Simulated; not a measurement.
Relaxation of GeCl4 (intended: SMILES [Cl][Ge]([Cl])([Cl])[Cl]; every atom displaced at random, sigma 0.10 A). Method: PBE0/def2-TZVP, restricted as run.

Input:
```yaml
crystal:
  periodic: [false, false, false]
  atoms:
    - { symbol: Cl, position_ang: [-1.1236, -1.4918, -1.1526] }
    - { symbol: Ge, position_ang: [-0.0387, -0.0505, -0.0753] }
    - { symbol: Cl, position_ang: [2.1586, -0.3274, 0.1098] }
    - { symbol: Cl, position_ang: [-0.1192, 1.6982, -0.8762] }
    - { symbol: Cl, position_ang: [-0.877, 0.1715, 1.9943] }
basis:
  gaussian: { orbitals: def2-TZVP }
hamiltonian:
  xc: pbe0
magnetization:
  spin_polarized: false
relax:
  f_tol: 0.004
  max_steps: 150
  escape_saddle: false
```

Output:

```
[...]
integrals: 0.18 GiB planned
1473 factors; their error is unknown
mean field: 1.56 GiB planned
mean field evaluation 1: about -106589.1962 eV, gradient 2.8e1 eV
mean field evaluation 2: about -106587.9849 eV, gradient 4.1e1 eV
mean field evaluation 4: about -106590.5831 eV, gradient 8.8e-1 eV
mean field evaluation 8: about -106591.0022 eV, gradient 3.0e-2 eV
mean field -106591.00215679 eV, -3917.1470792857 hartree, gradient 6.6e-5 eV, S^2 0.000000; 0 other end points of the search recorded, 0 dependent functions left out
the calculation of the forces begins
reference -106591.00218566 eV, -3917.1470803468 hartree; 50, 50 occupied and 146, 146 virtual orbitals, 1473 factors
relax step   1: F+E_penalty+E_count = -106591.00215679 eV  Δ(F+E_penalty+E_count) = +0.000e0 eV  max|allowed force component| = 4.875e0 eV/Å  Δτ_max = 0.0000 Å  (24 SCF iters, accepted)
these checks for a lower state are left out or cut short: starts, cluster_reference, orbital_swaps, neighbouring_geometries, increment
integrals: 0.17 GiB planned
1473 factors; their error is unknown
mean field: 1.56 GiB planned
mean field evaluation 16: about -106591.2985 eV, gradient 4.1e-1 eV
mean field -106591.71989686 eV, -3917.1734557468 hartree, gradient 5.9e-5 eV, S^2 0.000000; 0 other end points of the search recorded, 0 dependent functions left out
the calculation of the forces begins
reference -106591.71992605 eV, -3917.1734568197 hartree; 50, 50 occupied and 146, 146 virtual orbitals, 1473 factors
relax step   2: F+E_penalty+E_count = -106591.71989686 eV  Δ(F+E_penalty+E_count) = -7.177e-1 eV  max|allowed force component| = 7.048e-1 eV/Å  Δτ_max = 0.1946 Å  (29 SCF iters, accepted)
these checks for a lower state are left out or cut short: starts, cluster_reference, orbital_swaps, neighbouring_geometries, increment
integrals: 0.18 GiB planned
1473 factors; their error is unknown
mean field: 1.56 GiB planned
mean field -106591.75694062 eV, -3917.1748170798 hartree, gradient 1.1e-5 eV, S^2 0.000000; 0 other end points of the search recorded, 0 dependent functions left out
the calculation of the forces begins
reference -106591.75696967 eV, -3917.1748181476 hartree; 50, 50 occupied and 146, 146 virtual orbitals, 1473 factors
relax step   3: F+E_penalty+E_count = -106591.75694062 eV  Δ(F+E_penalty+E_count) = -3.704e-2 eV  max|allowed force component| = 8.968e-2 eV/Å  Δτ_max = 0.0687 Å  (29 SCF iters, accepted)
these checks for a lower state are left out or cut short: starts, cluster_reference, orbital_swaps, neighbouring_geometries, increment
integrals: 0.18 GiB planned
1473 factors; their error is unknown
mean field: 1.56 GiB planned
mean field evaluation 32: about -106591.7578 eV, gradient 5.7e-5 eV
mean field -106591.75777440 eV, -3917.1748477210 hartree, gradient 5.7e-5 eV, S^2 0.000000; 0 other end points of the search recorded, 0 dependent functions left out
the calculation of the forces begins
reference -106591.75780350 eV, -3917.1748487901 hartree; 50, 50 occupied and 146, 146 virtual orbitals, 1473 factors
relax step   4: F+E_penalty+E_count = -106591.75777440 eV  Δ(F+E_penalty+E_count) = -8.338e-4 eV  max|allowed force component| = 4.216e-3 eV/Å  Δτ_max = 0.0047 Å  (26 SCF iters, accepted)
these checks for a lower state are left out or cut short: starts, cluster_reference, orbital_swaps, neighbouring_geometries, increment
integrals: 0.18 GiB planned
1473 factors; their error is unknown
mean field: 1.56 GiB planned
mean field -106591.75777629 eV, -3917.1748477903 hartree, gradient 2.8e-5 eV, S^2 0.000000; 0 other end points of the search recorded, 0 dependent functions left out
the calculation of the forces begins
reference -106591.75780538 eV, -3917.1748488594 hartree; 50, 50 occupied and 146, 146 virtual orbitals, 1473 factors
relax step   5: F+E_penalty+E_count = -106591.75777629 eV  Δ(F+E_penalty+E_count) = -1.886e-6 eV  max|allowed force component| = 1.238e-4 eV/Å  Δτ_max = 0.0003 Å  (18 SCF iters, accepted)
integrals: 0.18 GiB planned
1473 factors; their error is unknown
mean field: 1.56 GiB planned
mean field -106591.75777629 eV, -3917.1748477903 hartree, gradient 2.8e-5 eV, S^2 0.000000; 1 other end points of the search recorded, 0 dependent functions left out
the calculation of the forces begins
reference -106591.75780538 eV, -3917.1748488594 hartree; 50, 50 occupied and 146, 146 virtual orbitals, 1473 factors
Total energy: -106591.75780538 eV, -3917.1748488594 hartree
Atom 0 at    -1.008367    -1.499339    -1.103073 Å, force     0.000083     0.000123     0.000094 eV/Å
Atom 1 at     0.000021     0.000025    -0.000045 Å, force    -0.000023    -0.000091    -0.000016 eV/Å
Atom 2 at     2.056188    -0.485469     0.134519 Å, force    -0.000124     0.000035    -0.000004 eV/Å
Atom 3 at    -0.222305     1.864841    -0.977083 Å, force     0.000012    -0.000064     0.000041 eV/Å
Atom 4 at    -0.825436     0.119942     1.945682 Å, force     0.000053    -0.000004    -0.000116 eV/Å
Dipole moment:    -0.000005     0.000040    -0.000063 e Å
```

Vibrations at the relaxed geometry, end of the output:

```
integrals: 0.18 GiB planned
1473 factors; their error is unknown
mean field: 1.55 GiB planned
mean field -106591.75762593 eV, -3917.1748422646 hartree, gradient 1.2e-6 eV, S^2 0.000000; 0 other end points of the search recorded, 0 dependent functions left out
the calculation of the forces begins
reference -106591.75765539 eV, -3917.1748433472 hartree; 50, 50 occupied and 146, 146 virtual orbitals, 1473 factors
Total energy: -106591.75770348 eV, -3917.1748451145 hartree
Atom 0 at    -1.008367    -1.499339    -1.103073 Å, force     0.000233     0.000388     0.000019 eV/Å
Atom 1 at     0.000021     0.000025    -0.000045 Å, force     0.000078    -0.000300     0.000380 eV/Å
Atom 2 at     2.056188    -0.485469     0.134519 Å, force    -0.000423     0.000152    -0.000178 eV/Å
Atom 3 at    -0.222305     1.864841    -0.977083 Å, force     0.000024    -0.000345     0.000058 eV/Å
Atom 4 at    -0.825436     0.119942     1.945682 Å, force     0.000087     0.000105    -0.000279 eV/Å
Dipole moment:    -0.000002     0.000039    -0.000062 e Å
Vibrations: 122.84 122.84 168.82 168.82 168.83 396.88 462.51 462.52 462.53 cm⁻¹, zero-point energy 0.157249 eV
```

Outcome: the intended bonds are there; minimum. Bonds are judged by distance (1.2 times the sum of covalent radii, 1.32 for bridging hydrogen, 1.5 where pieces are held stiffly; atoms across a flat four-ring of two O, N, S or halogen bridges, and doubly bridged s-block atoms, are not joined).
